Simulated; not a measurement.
Reactions of GeH$_{7}$NSSi (`N[SiH2][GeH2][SH]`).

Program: an electronic-structure code. Geometries: PBE0-D4/def2-TZVP. ΔE: electronic, gas phase. CCSD(T)/CBS adds triple-zeta CCSD(T) − MP2 to the extrapolated MP2 energy (def2 sets, frozen cores). This one scheme is used for every species, atoms too. DFT in def2-TZVPP. No spin–orbit coupling; open shells (•) take unrestricted orbitals. Spin–orbit coupling would lower the free atoms: a little for S, Si; clearly for Ge. Bonds to Ge are less sure, by a few kJ/mol each and by 10 to 20 or more in all where they break to atoms, as the def2 sets lack core-valence functions. Scalar relativity is left out up to krypton. One conformer a species, not always the lowest.

| reaction | MP2/CBS(def2) (eV) | r2SCAN-D4 (eV) |
| --- | --- | --- |
| `N[SiH2][GeH2][SH]` → Ge• + 7 H• + N• + S• + Si• | 34.04 | 33.96 |
| `N[SiH2][GeH2][SH]` → `N[SiH3]` + `[SH][GeH]` | 1.28 | 1.25 |
| `N[SiH2][GeH2][SH]` + H₂ → `N[SiH2][GeH3]` + H₂S | 0.37 | 0.30 |
| `N[SiH2][GeH2][SH]` + CH₃NH₂ → `CN[SiH2]N` + `[SH][GeH3]` | -0.55 | -0.49 |
| `N[SiH2][GeH2][SH]` → `[SH][GeH2]`• + `N[SiH2]`• | 3.29 | 2.86 |
| `N[SiH2][GeH2][SH]` + CH₃OH → `C[O][GeH2][SH]` + `N[SiH3]` | -0.26 | -0.22 |
| `N[SiH2][GeH2][SH]` + `O[SiH2][GeH3]` → `N[SiH2][GeH3]` + `O[SiH2][GeH2][SH]` | 0.03 | 0.02 |
| `N[SiH2][GeH2][SH]` + H₂S → `[SH][GeH2][SH]` + `N[SiH3]` | -0.39 | -0.34 |
| `N[SiH2][GeH2][SH]` + NH₃ → `N[SiH2][GeH2][NH2]` + H₂S | 0.60 | 0.59 |
| `N[SiH2][GeH2][SH]` + H₂ → `[SH][GeH3]` + `N[SiH3]` | 0.02 | 0.01 |

**Question.** Give the CCSD(T)/CBS values in the same order. (An estimate is asked.)

**Answer.** Computed: 34.13, 1.16, 0.27, -0.51, 3.22, -0.22, 0.02, -0.33, 0.57, -0.02 eV.

Largest T1 diagnostic: 0.015, for `N[SiH2]`•.

Wall times of runs on species here (2 to 12 atoms): PBE0-D4/def2-TZVPP single point (18 runs), 0.05 to 7 s each; PBE0-D4/def2-TZVP vibrational analysis (15 runs), 0.15 s to 3.3 min each. They ran on 2 to 4 threads of various AMD EPYC, Arm Neoverse and Intel Xeon processors (where recorded). Some hosts were shared with other jobs. The program was a development build.
